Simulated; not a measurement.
**Nudged elastic band run: C3H8FNSi**

Input:

```yaml
crystal:
  periodic: [false, false, false]
  atoms:
    - { symbol: C, position_ang: [-1.685154, -0.360429, -1.392856] }
    - { symbol: C, position_ang: [-0.349415, 0.361427, -1.143159] }
    - { symbol: Si, position_ang: [0.630944, -0.304903, 0.297532] }
    - { symbol: F, position_ang: [0.941875, -1.881998, -0.008448] }
    - { symbol: C, position_ang: [1.75443, 0.533577, 1.492994] }
    - { symbol: "N", position_ang: [0.339508, 0.188816, 1.892844] }
    - { symbol: H, position_ang: [-2.359982, -0.272232, -0.525931] }
    - { symbol: H, position_ang: [-2.209196, 0.065633, -2.263365] }
    - { symbol: H, position_ang: [-1.533516, -1.4337, -1.589396] }
    - { symbol: H, position_ang: [-0.511348, 1.435652, -0.951601] }
    - { symbol: H, position_ang: [0.291796, 0.2985, -2.040645] }
    - { symbol: H, position_ang: [2.003439, 1.605738, 1.515934] }
    - { symbol: H, position_ang: [2.556116, -0.081651, 1.935074] }
    - { symbol: H, position_ang: [0.117603, -0.183632, 2.809822] }
basis:
  gaussian: { orbitals: def2-SVP }
hamiltonian:
  xc: b3lyp
neb:
  order_check: false
  images: 7
  f_tol: 0.05
  max_iterations: 48
  final_atoms:
    - { symbol: C, position_ang: [-1.61183191, 0.3026304, -1.01686248] }
    - { symbol: C, position_ang: [-0.23714142, -0.28052157, -1.37014579] }
    - { symbol: Si, position_ang: [0.96037921, -0.34630746, 0.05995118] }
    - { symbol: F, position_ang: [2.35687637, -0.98388425, -0.50048411] }
    - { symbol: C, position_ang: [1.06792665, 0.67416402, 1.59350355] }
    - { symbol: "N", position_ang: [0.44104538, -0.69574058, 1.63063093] }
    - { symbol: H, position_ang: [-1.53376537, 1.35275437, -0.69220559] }
    - { symbol: H, position_ang: [-2.29156079, 0.27405032, -1.88337292] }
    - { symbol: H, position_ang: [-2.08351839, -0.25740169, -0.19479994] }
    - { symbol: H, position_ang: [0.24187275, 0.28911953, -2.18590215] }
    - { symbol: H, position_ang: [-0.33310311, -1.312706, -1.75349644] }
    - { symbol: H, position_ang: [0.40418799, 1.50793262, 1.87053248] }
    - { symbol: H, position_ang: [2.06414281, 0.77574759, 2.05609653] }
    - { symbol: H, position_ang: [0.54158981, -1.32903932, 2.41535374] }
  initial_path:
    images:
      - { positions_ang: [[-1.685154, -0.360429, -1.392856], [-0.349415, 0.361427, -1.143159], [0.630944, -0.304903, 0.297532], [0.941875, -1.881998, -0.008448], [1.75443, 0.533577, 1.492994], [0.339508, 0.188816, 1.892844], [-2.359982, -0.272232, -0.525931], [-2.209196, 0.065633, -2.263365], [-1.533516, -1.4337, -1.589396], [-0.511348, 1.435652, -0.951601], [0.291796, 0.2985, -2.040645], [2.003439, 1.605738, 1.515934], [2.556116, -0.081651, 1.935074], [0.117603, -0.183632, 2.809822]] }
      - { positions_ang: [[-1.68434742, -0.30420004, -1.39337356], [-0.32511119, 0.28576461, -1.10276094], [0.52422613, -0.4541144, 0.36137352], [1.10024363, -1.85555935, 0.06434421], [1.66673074, 0.61085438, 1.52217781], [0.35489711, 0.11986366, 1.91267274], [-2.35895255, -0.13721649, -0.54737654], [-2.12271641, 0.17980585, -2.27605833], [-1.63523294, -1.3506864, -1.5886517], [-0.38743388, 1.35622457, -0.90982469], [0.31476561, 0.15892037, -1.97894425], [1.77657164, 1.62006399, 1.38431546], [2.50113053, 0.05897632, 1.79089973], [0.262329, -0.31789907, 2.79000555]] }
      - { positions_ang: [[-1.68354084, -0.24797108, -1.39389112], [-0.30080737, 0.21010223, -1.06236289], [0.41750826, -0.6033258, 0.42521504], [1.25861227, -1.82912071, 0.13713641], [1.57903147, 0.68813177, 1.55136162], [0.37028622, 0.05091132, 1.93250148], [-2.35792311, -0.00220098, -0.56882208], [-2.03623681, 0.29397871, -2.28875165], [-1.73694989, -1.26767281, -1.58790741], [-0.26351976, 1.27679714, -0.86804838], [0.33773523, 0.01934073, -1.91724351], [1.54970428, 1.63438998, 1.25269693], [2.44614505, 0.19960365, 1.64672545], [0.407055, -0.45216614, 2.7701891]] }
      - { positions_ang: [[-1.68273426, -0.19174212, -1.39440868], [-0.27650356, 0.13443984, -1.02196483], [0.31079038, -0.7525372, 0.48905656], [1.4169809, -1.80268206, 0.20992862], [1.49133221, 0.76540915, 1.58054543], [0.38567533, -0.01804102, 1.95233022], [-2.35689366, 0.13281453, -0.59026761], [-1.94975722, 0.40815156, -2.30144498], [-1.83866683, -1.18465921, -1.58716311], [-0.13960564, 1.19736971, -0.82627207], [0.36070484, -0.1202389, -1.85554276], [1.32283691, 1.64871597, 1.12107839], [2.39115958, 0.34023097, 1.50255118], [0.551781, -0.58643321, 2.75037265]] }
      - { positions_ang: [[-1.68192767, -0.13551316, -1.39492624], [-0.25219975, 0.05877746, -0.98156678], [0.20407251, -0.90174861, 0.55289808], [1.57534954, -1.77624342, 0.28272083], [1.40363295, 0.84268653, 1.60972924], [0.40106445, -0.08699336, 1.97215896], [-2.35586422, 0.26783004, -0.61171315], [-1.86327762, 0.52232441, -2.31413831], [-1.94038377, -1.10164561, -1.58641882], [-0.01569152, 1.11794228, -0.78449576], [0.38367445, -0.25981854, -1.79384201], [1.09596955, 1.66304196, 0.98945986], [2.3361741, 0.48085829, 1.35837691], [0.69650701, -0.72070028, 2.73055619]] }
      - { positions_ang: [[-1.66440373, -0.02597727, -1.3004103], [-0.24843517, -0.0260473, -1.07871153], [0.39314919, -0.76288832, 0.42966136], [1.77073124, -1.57815363, 0.0869196], [1.31970637, 0.8005559, 1.60567282], [0.41105968, -0.23918017, 1.88677695], [-2.15033951, 0.53906112, -0.63183626], [-1.97034841, 0.46025589, -2.20644696], [-1.97616743, -0.89058463, -1.2385141], [0.04869955, 0.91073659, -1.13484736], [0.20448006, -0.5230404, -1.78375562], [0.92302416, 1.62426463, 1.20972801], [2.26816628, 0.55458062, 1.53280682], [0.65777771, -0.87278504, 2.65175558]] }
      - { positions_ang: [[-1.64687979, 0.08355862, -1.20589436], [-0.24467058, -0.11087206, -1.17585629], [0.58222586, -0.62402803, 0.30642463], [1.96611295, -1.38006383, -0.10888164], [1.2357798, 0.75842528, 1.6016164], [0.42105492, -0.39136697, 1.80139494], [-1.94481479, 0.81029221, -0.65195937], [-2.0774192, 0.39818737, -2.09875561], [-2.01195108, -0.67952365, -0.89060938], [0.11309062, 0.70353091, -1.48519895], [0.02528567, -0.78626227, -1.77366922], [0.75007877, 1.58548729, 1.42999617], [2.20015846, 0.62830294, 1.70723672], [0.61904841, -1.0248698, 2.57295497]] }
      - { positions_ang: [[-1.62935585, 0.19309451, -1.11137842], [-0.240906, -0.19569681, -1.27300104], [0.77130254, -0.48516775, 0.1831879], [2.16149466, -1.18197404, -0.30468287], [1.15185322, 0.71629465, 1.59755998], [0.43105015, -0.54355377, 1.71601293], [-1.73929008, 1.08152329, -0.67208248], [-2.18449, 0.33611885, -1.99106427], [-2.04773473, -0.46846267, -0.54270466], [0.17748168, 0.49632522, -1.83555055], [-0.15390872, -1.04948413, -1.76358283], [0.57713338, 1.54670995, 1.65026432], [2.13215064, 0.70202527, 1.88166663], [0.58031911, -1.17695456, 2.49415436]] }
      - { positions_ang: [[-1.61183191, 0.3026304, -1.01686248], [-0.23714142, -0.28052157, -1.37014579], [0.96037921, -0.34630746, 0.05995118], [2.35687637, -0.98388425, -0.50048411], [1.06792665, 0.67416402, 1.59350355], [0.44104538, -0.69574058, 1.63063093], [-1.53376537, 1.35275437, -0.69220559], [-2.29156079, 0.27405032, -1.88337292], [-2.08351839, -0.25740169, -0.19479994], [0.24187275, 0.28911953, -2.18590215], [-0.33310311, -1.312706, -1.75349644], [0.40418799, 1.50793262, 1.87053248], [2.06414281, 0.77574759, 2.05609653], [0.54158981, -1.32903932, 2.41535374]] }
```

Launched with:

```bash
$ dft run input.yaml --threads 2 --pin off --max-ram 3072MiB --backend cpu --events-out ev --progress --plain --runs-dir out
```

Output, in part (warnings, iteration lines, the closing report on the highest movable image, with atoms numbered from 0):

```
NEB end point (image 0): max|allowed force component| = 1.268e-2 eV/Å (the criterion of neb.relax_end_points is 1.000e-2)
NEB end point (image 8): max|allowed force component| = 1.582e-2 eV/Å (the criterion of neb.relax_end_points is 1.000e-2)
NEB iter   1: max|band force component| = 1.015e1 eV/Å  barrier→ = 5.7982 eV  barrier← = 5.8141 eV  Δτ_max = 0.1964 Å  (249 SCF iters)
NEB iter   2: max|band force component| = 4.399e0 eV/Å  barrier→ = 2.0263 eV  barrier← = 2.0423 eV  Δτ_max = 0.2000 Å  (209 SCF iters)
NEB iter   3: max|band force component| = 2.302e0 eV/Å  barrier→ = 1.7459 eV  barrier← = 1.7618 eV  Δτ_max = 0.2000 Å  (211 SCF iters)
NEB iter   4: max|band force component| = 3.560e0 eV/Å  barrier→ = 1.6593 eV  barrier← = 1.6753 eV  Δτ_max = 0.1008 Å  (196 SCF iters)
NEB iter   5: max|band force component| = 1.449e0 eV/Å  barrier→ = 1.5184 eV  barrier← = 1.5343 eV  Δτ_max = 0.1978 Å  (191 SCF iters)
NEB iter   6: max|band force component| = 2.152e0 eV/Å  barrier→ = 0.8316 eV  barrier← = 0.8476 eV  Δτ_max = 0.1795 Å  (190 SCF iters)
NEB iter   7: max|band force component| = 3.264e0 eV/Å  barrier→ = 0.6670 eV  barrier← = 0.6829 eV  Δτ_max = 0.0884 Å  (184 SCF iters)
NEB iter   8: max|band force component| = 7.794e-1 eV/Å  barrier→ = 0.3430 eV  barrier← = 0.3589 eV  Δτ_max = 0.1787 Å  (175 SCF iters)
NEB iter   9: max|band force component| = 4.526e-1 eV/Å  barrier→ = 0.1470 eV  barrier← = 0.1630 eV  CI = image 4  Δτ_max = 0.1764 Å  (178 SCF iters)
NEB iter  10: max|band force component| = 4.707e-1 eV/Å  barrier→ = 0.1082 eV  barrier← = 0.1242 eV  CI = image 4  Δτ_max = 0.1771 Å  (179 SCF iters)
NEB iter  11: max|band force component| = 2.179e-1 eV/Å  barrier→ = 0.0542 eV  barrier← = 0.0701 eV  CI = image 4  Δτ_max = 0.1125 Å  (180 SCF iters)
NEB iter  12: max|band force component| = 1.602e-1 eV/Å  barrier→ = 0.0402 eV  barrier← = 0.0562 eV  CI = image 4  Δτ_max = 0.0568 Å  (170 SCF iters)
NEB iter  13: max|band force component| = 8.913e-2 eV/Å  barrier→ = 0.0363 eV  barrier← = 0.0522 eV  CI = image 4  Δτ_max = 0.0389 Å  (170 SCF iters)
NEB iter  14: max|band force component| = 9.049e-2 eV/Å  barrier→ = 0.0342 eV  barrier← = 0.0502 eV  CI = image 4  Δτ_max = 0.0195 Å  (171 SCF iters)
NEB iter  15: max|band force component| = 7.166e-2 eV/Å  barrier→ = 0.0332 eV  barrier← = 0.0491 eV  CI = image 4  Δτ_max = 0.0238 Å  (166 SCF iters)
NEB iter  16: max|band force component| = 6.144e-2 eV/Å  barrier→ = 0.0320 eV  barrier← = 0.0479 eV  CI = image 4  Δτ_max = 0.0220 Å  (166 SCF iters)
NEB iter  17: max|band force component| = 3.653e-2 eV/Å  barrier→ = 0.0315 eV  barrier← = 0.0474 eV  CI = image 4  Δτ_max = 0.0252 Å  (166 SCF iters)
NEB iter  18: max|band force component| = 1.018e-1 eV/Å  barrier→ = 0.0313 eV  barrier← = 0.0472 eV  CI = image 4  Δτ_max = 0.0248 Å  (26 SCF iters)
NEB iter  19: max|band force component| = 5.943e-2 eV/Å  barrier→ = 0.0311 eV  barrier← = 0.0470 eV  CI = image 4  Δτ_max = 0.0389 Å  (163 SCF iters)
NEB iter  20: max|band force component| = 5.086e-2 eV/Å  barrier→ = 0.0310 eV  barrier← = 0.0470 eV  CI = image 4  Δτ_max = 0.0157 Å  (148 SCF iters)
NEB iter  21: max|band force component| = 1.767e-2 eV/Å  barrier→ = 0.0310 eV  barrier← = 0.0470 eV  CI = image 4  Δτ_max = 0.0000 Å  (342 SCF iters)
Total energy: -15319.37883626 eV, -562.9767883847 hartree
Atom 0 at    -1.653857    -0.078078    -1.171497 Å, force    -0.000966    -0.000064    -0.000017 eV/Å
Atom 1 at    -0.129581    -0.022074    -1.365399 Å, force     0.001921     0.000999    -0.000987 eV/Å
Atom 2 at     0.854218    -0.372285     0.191331 Å, force    -0.004866     0.000066     0.001593 eV/Å
Atom 3 at     1.832032    -1.651435    -0.092866 Å, force     0.001656    -0.000654    -0.000582 eV/Å
Atom 4 at     1.354128     0.731117     1.580467 Å, force    -0.006962    -0.002213     0.005542 eV/Å
Atom 5 at     0.153012    -0.173169     1.721966 Å, force     0.006762    -0.002182    -0.002381 eV/Å
Atom 6 at    -1.981597     0.603527    -0.371926 Å, force     0.000497     0.000023    -0.000031 eV/Å
Atom 7 at    -2.180735     0.202293    -2.097723 Å, force    -0.000090    -0.000075    -0.000007 eV/Å
Atom 8 at    -1.989539    -1.089539    -0.892116 Å, force     0.000271    -0.000150     0.000090 eV/Å
Atom 9 at     0.171981     0.976675    -1.727231 Å, force    -0.000594     0.000011    -0.000527 eV/Å
Atom 10 at     0.199002    -0.736935    -2.138570 Å, force    -0.000256     0.000175     0.000178 eV/Å
Atom 11 at     1.144165     1.808488     1.665078 Å, force     0.002426     0.001638    -0.001924 eV/Å
Atom 12 at     2.257388     0.445277     2.145026 Å, force     0.002424     0.000730    -0.001032 eV/Å
Atom 13 at    -0.043517    -0.673061     2.582259 Å, force    -0.002224     0.001697     0.000086 eV/Å
Dipole moment:    -0.169107     0.107033    -0.069613 e Å
```

It converged. The band force fell under the threshold earlier too, but the program's further tests of the path sent the band on. A vibrational analysis at the climbing image gives one clearly imaginary mode, 49i cm⁻¹: a first-order saddle point.

Final band (atoms are numbered from 1 in the order of the input):

```tsv
image	path coordinate (Å)	energy (kJ/mol)	dihedral H10–C2–Si3–C5 (°)
0	0.00	0.0	-24
1	0.68	0.4	-9
2	1.35	1.4	7
3	2.03	2.5	23
4	2.71	3.0	38
5	3.36	2.4	54
6	4.01	0.9	69
7	4.66	-0.7	83
8	5.32	-1.5	98
```

The run took 8.8 min on 2 threads of Arm Neoverse V1 (shared host), peak memory 0.36 GiB.
